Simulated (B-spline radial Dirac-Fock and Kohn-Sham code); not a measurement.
# L2 emission of Fr⁵⁺

System: francium as Fr⁵⁺ in the configuration [Xe] 4f14 5d10 6s2 6p2.

Input file task.json (cfg lists n, l and occupation; rrms is the nuclear radius in fm):

```json
{"items": [{
  "Z": 87,
  "q": 5,
  "cfg": [[1, 0, 2], [2, 0, 2], [2, 1, 6], [3, 0, 2], [3, 1, 6], [3, 2, 10], [4, 0, 2], [4, 1, 6], [4, 2, 10], [4, 3, 14], [5, 0, 2], [5, 1, 6], [5, 2, 10], [6, 0, 2], [6, 1, 2]],
  "A": 223,
  "rrms": 5.6951,
  "do": ["binding", "quiet", "decay"],
  "holes": ["K", "L1", "L2", "L3", "M1", "M2", "M3", "M4", "M5", "N1", "N2", "N3", "N4", "N5", "N6", "N7"]
}]}
```

Run with: `python xray_run.py task.json out`

Calculated with a radial finite-basis atomic code, using independent-particle radiative and Coulomb Auger rates from relativistic LDA hole-state orbitals, with Dirac-Fock energies.

```tsv
line	multipole	energy (eV)	width (meV)	share (%)
L2-M1	E1	13246.3	66.4	2.08
L2-M3	E2	14237.4	3.07	0.0961
L2-M4	E1	14769.0	2480	77.5
L2-N1	E1	16744.5	17.7	0.555
L2-N3	E2	17060.0	0.890	0.0279
L2-N4	E1	17297.9	530	16.6
L2-N6	E2	17642.6	2.81	0.0880
L2-O1	E1	17665.2	4.30	0.135
L2-O4	E1	17841.8	91.2	2.86
L2-P1	E1	17882.3	0.920	0.0288
```

The listed lines hold 100.0 % of the radiative rate. The radiative width is 3.19 eV in the length form and 3.27 eV in the velocity form; the two differ because the transition energies are not eigenvalue differences of the potential that gave the orbitals.
